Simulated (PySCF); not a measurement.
Start geometry of `F[PH+](F)Br` from GFN2-xTB (Å):
```
atom  x, y, z in Å
F1    -0.6513    1.2014   -0.6473
P2    -0.0530   -0.0001    0.1216
F3    -0.6733   -1.1734   -0.6726
Br4    2.0536   -0.0180   -0.1824
H5    -0.6674   -0.0071    1.3635
```

What comes out of this run: PBE0-D3(BJ)/def2-SVP geometry optimisation, gas phase (PySCF)?

```
atom  x, y, z in Å
F1    -0.6272    1.2405   -0.6823
P2    -0.0774    0.0010    0.0439
F3    -0.6546   -1.2101   -0.7085
Br4    1.9986   -0.0222   -0.0052
H5    -0.6308   -0.0069    1.3345
```

The energy falls by 13.8 kJ/mol over 4 energy and gradient evaluations, the largest force component goes from 0.0417 to 2.2e-04 Eh/bohr, and the atoms move by 0.077 Å rms after alignment. The bond that changes most is P2–Br4 (ends: phosphorus bonded to Br, 2 F and H; bromine bonded to P), which shortens by 0.052 Å. Bonds longer at the end by more than 0.005 Å: 1 of 4; shorter: 3. Among the angles that change most is Br4–P2–H5, from 124.5° to 114.6°. Rotational constants go from 7676, 2088, 1784 to 7539, 2163, 1800 MHz. The orientation of the end geometry is arbitrary; only internal coordinates are fixed.

The run used 83 basis functions and 28 SCF cycles in all. The run took 7.7 s of wall time on one thread of an Arm Neoverse V1, no GPU (shared host), and the process peaked at 0.45 GiB of memory.

Stationary, but not proved a minimum.
